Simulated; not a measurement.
# Reading a saddle point

A first-order saddle point of CH₈BNO₂, singlet, PBE0-D4/def2-TZVP, with one imaginary mode of 1516i cm⁻¹:

B1  (-0.053, 0.881, -0.394)
N2  (-0.291, -0.162, 0.754)
C3  (-0.067, -1.572, 0.520)
O4  (0.214, 0.457, -1.695)
O5  (-0.916, 1.952, -0.222)
H6  (0.778, 0.570, 0.851)
H7  (1.295, 1.239, 0.226)
H8  (-1.109, 0.052, 1.309)
H9  (0.943, -1.717, 0.123)
H10  (-0.130, -2.135, 1.453)
H11  (-0.772, -1.997, -0.200)
H12  (0.957, -0.141, -1.775)
H13  (-0.848, 2.572, -0.950)
(Å)

Basis: def2-TZVPP and def2-QZVPP; cores frozen in the correlated methods. Extrapolation: Hartree–Fock as exp(−7.88 √X), correlation as X^−2.97.

(1) Which contacts change along the imaginary mode, and what lies on either side? (A judgement: the text doesn't fix the answer.)

(2) Which side is lower, and how far does the saddle lie above each? (Judge from chemistry; the value comes from the calculation.)

T1 diagnostic: at most 0.012.

## Answers

(1) By the calculation: The step is CH₆BNO₂ ([CH3][NH][B]([OH])[OH]) + H₂ → BH₃O₂ ([OH][BH][OH]) + CH₅N ([CH3][NH2]) (still joined by a long B–N bond), with the molecules in contact on both sides. Shortening one way: B1–H7, N2–H6; lengthening the same way: B1–N2, H6–H7.
| pair | one side (Å) | saddle (Å) | other side (Å) |
| --- | --- | --- | --- |
| B1–H7 | 3.93 | 1.53 | 1.23 |
| N2–H6 | 2.73 | 1.30 | 1.02 |
| B1–N2 | 1.41 | 1.57 | 1.68 |
| H6–H7 | 0.75 | 1.05 | 2.58 |

(2) By the calculation: The side with B1–N2, H6–H7 short is lower by 39.7 kJ/mol; the saddle lies 216.1 kJ/mol above it and 176.4 kJ/mol above the other (CCSD(T) at an estimated basis limit (MP2 extrapolated from triple and quadruple zeta, plus CCSD(T) − MP2 in triple zeta); electronic energies).

Labels in which every atom is bracketed show which atoms are joined, not bond orders.

For scale, one of the runs: CCSD(T)/def2-TZVPP, 267 basis functions, launched by `dft run in.yaml --threads 8 --pin off --events-out ev --progress --plain --max-ram 19148MiB`. The run took 69 s on 8 CPU threads of a Oxide Virtual Turin-like (shared host), with 7.4 GiB of host memory at its peak.
